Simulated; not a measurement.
The bohrium ion Bh4+, 103 electrons, occupied as [Rn] 5f14 6d3. Method: Dirac Kohn-Sham, Slater X-alpha with alpha = 0.667, spin-unpolarised, spherical densities, point nucleus; open shells are shared between the two j in proportion to 2j + 1; computed with a radial shooting solver on a logarithmic mesh with Libxc functionals.

Normalised radial functions P(r) = r R(r) (large component), r in bohr:

```
   r/bohr * 6d3/2 (the largest magnitude, 0.858, reaches the edge; | marks zero)
 0.000471                             *
0.0006383                             *
0.0008582                             *
 0.001163                             *
 0.001564                             *
 0.002119                             *
 0.002849                             *
 0.003862                             *
 0.005192                             *
 0.007037                             *
 0.009537                             *
  0.01282                             |*
  0.01738                             |*
  0.02336                             | *
  0.03166                             |  *
  0.04257                             |    *
  0.05769                             |     *
  0.07757                             |     *
   0.1051                             |  *
   0.1425                          *  |
   0.1915                     *       |
   0.2596                       *     |
    0.349                             |   *
    0.473                             |            *
    0.636                             |        *
   0.8619                      *      |
    1.159       *                     |
     1.57  *                          |
    2.128        *                    |
    2.862                  *          |
    3.878                         *   |
    5.214                            *|
```

6d3/2: eigenvalue -42.454 eV, 3 radial nodes at r = 0.123, 0.318, 0.764 bohr, <r> = 1.78 bohr, 90 % of the charge inside 2.62 bohr.

Run time: the run behind this took 0.32 s (wall time) on one thread (processor not recorded).
